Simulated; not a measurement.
Isolated molecules relaxed with PBE0-D4/def2-TZVP; ΔE leaves out vibrations. CCSD(T)/CBS is the MP2 limit (def2-TZVPP, def2-QZVPP) plus CCSD(T) − MP2 in def2-TZVPP, frozen cores. For Ge outer-core shells are correlated without core-valence functions, which leaves a few kJ/mol of doubt a bond. Scalar relativity is left out up to krypton. One conformer a species, not always the lowest.

`[OH][GeH2][C]#C[SiH3]` → `[GeH2]` + `OC#C[SiH3]`  (germylene formation by 1,1-elimination)

`[OH][GeH2][C]#C[SiH3]`:

Cartesian coordinates in Å:
```
O -1.891 0.027 -2.523
Ge -0.841 1.199 -1.699
C -0.068 0.368 -0.167
C 0.431 -0.174 0.797
Si 1.173 -0.988 2.254
H -1.452 -0.812 -2.680
H 0.299 1.653 -2.624
H -1.767 2.341 -1.285
H 2.040 -2.103 1.801
H 1.983 0.003 3.003
H 0.094 -1.515 3.124
```

`[GeH2]`:

Z-matrix (Å, degrees):
```
Ge
H 1 1.595
H 1 1.594 2 90.6
```

`OC#C[SiH3]`:

```xyz
8

O     1.788   -2.115   -0.209
C     0.959   -1.124   -0.113
C     0.240   -0.156   -0.035
Si   -0.846    1.285    0.085
H     1.329   -2.955   -0.087
H    -0.878    2.020   -1.206
H    -2.223    0.838    0.417
H    -0.368    2.206    1.148
```

| species | CCSD(T)/CBS(def2) energy (Eh) |
| --- | --- |
| `[OH][GeH2][C]#C[SiH3]` | -2520.04480 |
| `[GeH2]` | -2077.24753 |
| `OC#C[SiH3]` | -442.68068 |

Task: Work out ΔE.

Result: ΔE = (-2077.24753) + (-442.68068) − (-2520.04480) = 0.11659 Eh = +73.2 kcal/mol.

Largest T1 diagnostic among the species: 0.013.

From PBE to PBE0 (25 % exact exchange), in def2-TZVPP and without D4, ΔE moves by +3.4 kcal/mol. The D4 term adds +2.8 kcal/mol with B3LYP and +1.5 kcal/mol with PBE0; it sums over pairs of atoms, weighted by their polarisabilities, and B3LYP, whose exchange is more repulsive, gets the larger term. In def2-TZVPP, CCSD(T) changes the Hartree–Fock value by +7.8 kcal/mol (the triples alone add +1.3 kcal/mol) and MP2 changes it by +13.3 kcal/mol.

B3LYP here is the variant with VWN-RPA as its local correlation; programs differ in this.

Wall times of runs on species here (3 to 11 atoms): PBE0-D4/def2-TZVPP single point (3 runs), 0.55 to 2.2 s each on 2 to 4 threads; CCSD(T)/def2-QZVPP single point, 6.5 s on 2 threads; MP2/def2-QZVPP single point (2 runs), 13 to 14 s each on 4 threads; PBE0-D4/def2-TZVP relaxation (3 runs), 2.7 to 19 s each on 2 to 4 threads; CCSD(T)/def2-TZVPP single point (3 runs), 1.2 s to 1.8 min each on 2 to 4 threads; PBE0-D4/def2-TZVP vibrational analysis (2 runs), 3 to 81 s each on 2 to 4 threads. The processor was AMD EPYC 9R45 (where recorded). Some hosts were shared, so the times are rough. The program was a development build.
